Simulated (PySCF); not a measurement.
Small edits and their spectra

Starting compound: `COC/C(C)=C\CF`, C₆H₁₁FO.

¹H NMR (500 MHz, computed): δ 6.00 (m, 1H), 5.19 (m, 2H), 4.30 (s, 2H), 3.33 (s, 3H), 1.94 (s, 3H). ¹³C{¹H} NMR (computed): δ 156.0 (C), 130.2 (CH), 81.0 (CH2), 73.4 (CH2), 58.4 (CH3), 23.1 (CH3).

- shieldings: GIAO PBE0/pcSseg-1
- geometry from GFN2-xTB
- code: PySCF 2.14.0 with density-fitted response routines
- equivalent nuclei averaged, no solvent, one conformer, no relativistic terms

References, each an isolated molecule treated in the same way: ¹H (31.72 ppm), ¹³C (186.93 ppm) vs TMS. Splittings of carbon signals by F and P are missing where no couplings were computed. Where no couplings were computed, multiplicities follow the n + 1 count of equivalent neighbours, and m marks all less simple cases (inequivalent or close neighbours, rings, F or P nearby). Shifts are as computed. Against solution values, carbons near 30 ppm lie about +3 ppm off and those near 130 ppm about +5 ppm. Of 1309 compounds with measured shifts, 239 miss one by over three times the rms of a fit or turn the order of signals round; such compounds aren't used in these exercises.

**Question.** What are the spectra after this edit: CH2 inserted into a C-C bond, giving `COC/C(C)=C\CCF`?

**Answer.** ¹H NMR (500 MHz, computed): δ 6.22 (m, 1H), 4.74 (m, 2H), 3.77 (s, 2H), 3.47 (s, 3H), 2.52 (m, 2H), 1.94 (s, 3H). ¹³C{¹H} NMR (computed): δ 140.5 (C), 136.7 (CH), 86.5 (CH2), 77.1 (CH2), 60.9 (CH3), 33.5 (CH2), 28.4 (CH3).

**Question.** What are the spectra after this edit: SiH2 inserted into a C-C bond, giving `COC/C(=C\CF)[SiH2]C`?

**Answer.** ¹H NMR (500 MHz, computed): δ 6.58 (m, 1H), 5.22 (m, 2H), 4.37 (q, 2H), 3.96 (s, 2H), 3.58 (s, 3H), 0.25 (t, 3H). ¹³C{¹H} NMR (computed): δ 147.4 (C), 144.6 (CH), 85.0 (CH2), 76.4 (CH2), 60.2 (CH3), -3.0 (CH3).

Timing: 3 timed runs behind this (PBE0/pcSseg-1 NMR shielding; inputs of 19 to 22 atoms) took 31 to 99 s of wall time each, on one thread of Arm Neoverse N1 or Intel Xeon at 2.8 GHz. The hosts were shared with other jobs.
